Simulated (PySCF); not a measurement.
B(Me)2(OMe) (C3H9BO), SMILES COB(C)C.

The structure is a stationary point at PBE0-D3(BJ)/def2-SVP. One conformer was computed; it need not be the lowest.

Two levels are set side by side: PBE/def2-TZVP (PySCF) and ωB97X/def2-TZVP (PySCF). Same geometry, gas phase. Differences are taken from unrounded values.

```
quantity                      ωB97X    PBE  PBE minus ωB97X
---------------------------  ------  -----  ---------------
orbital gap (eV)              13.24   6.22            -7.02
highest occupied level (eV)  -10.53  -6.61             3.92
lowest empty level (eV)        2.71  -0.39            -3.10
dipole moment (D)              1.33   1.27            -0.06
mean polarisability (bohr³)    54.5   57.6              3.0
```

PBE's occupied levels lie high since its potential decays too fast outside the molecule; exact exchange lowers them and widens the gap. Loosely held outer electrons make PBE densities more polarisable. Differences between two approximate levels are no errors against the true value.

Rough cost on one machine, each run with all the roots and properties that it gave: ωB97X against PBE within a factor of 2.
